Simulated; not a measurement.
Input (CCSD(T)/def2-TZVPPD):
A basis named .json is the Basis Set Exchange file of that set.

Input:
```yaml
crystal:
  periodic: [false, false, false]
  atoms:
    - {symbol: Cs, position_ang: [-0.00000000, -0.00000000, -0.69879313]}
    - {symbol: Cl, position_ang: [0.00000000, 0.00000000, 2.26080130]}
basis:
  gaussian:
    orbitals: def2-TZVPPD.json
magnetization: {spin_polarized: false}
correlation: {method: ccsd_t, electrons: outside_noble_gas}
```

Output:

```
Functional definition: HF
integrals: 0.08 GiB planned
529 factors; integrals over basis functions are off by at most 9.3e-4 eV
mean field: 0.16 GiB planned
mean field evaluation 1: about -13045.3999 eV, gradient 1.9e1 eV
mean field evaluation 2: about -13045.4073 eV, gradient 1.9e1 eV
mean field evaluation 4: about -13046.6400 eV, gradient 7.9e-1 eV
mean field evaluation 8: about -13046.6433 eV, gradient 1.4e-3 eV
mean field evaluation 16: about -13046.6316 eV, gradient 1.8e-1 eV
mean field -13046.64332634 eV, -479.4552989106 hartree, gradient 1.9e-6 eV, S^2 0.000000; 0 other end points of the search recorded, 0 dependent functions left out
9 core orbitals not correlated, not the lowest: weight in the atoms' cores, before any rotation towards them, 0.955 or more for the frozen orbitals, at most 0.034 for the correlated occupied ones
reference -13046.64332634 eV, -479.4552989106 hartree; 4, 4 occupied and 77, 77 virtual orbitals, 529 factors
second order -5.50765619 eV of doubles, -0.00000000 eV of singles
coupled cluster: 0.18 GiB planned
cycle   1  -5.82483033 eV  change   -3.2e-1 eV  update   3.7e-2
cycle   2  -5.92515654 eV  change   -1.0e-1 eV  update   1.0e-2
cycle   3  -5.93904376 eV  change   -1.4e-2 eV  update   4.3e-3
cycle   4  -5.93848632 eV  change    5.6e-4 eV  update   1.1e-3
cycle   5  -5.93799853 eV  change    4.9e-4 eV  update   5.5e-4
cycle   6  -5.93797283 eV  change    2.6e-5 eV  update   1.8e-4
cycle   7  -5.93796903 eV  change    3.8e-6 eV  update   6.0e-5
cycle   8  -5.93796751 eV  change    1.5e-6 eV  update   2.2e-5
cycle   9  -5.93796960 eV  change   -2.1e-6 eV  update   7.9e-6
perturbative correction -0.23490864 eV, -0.0086327334 hartree
Total energy: -13052.81620458 eV, -479.6821480017 hartree
```
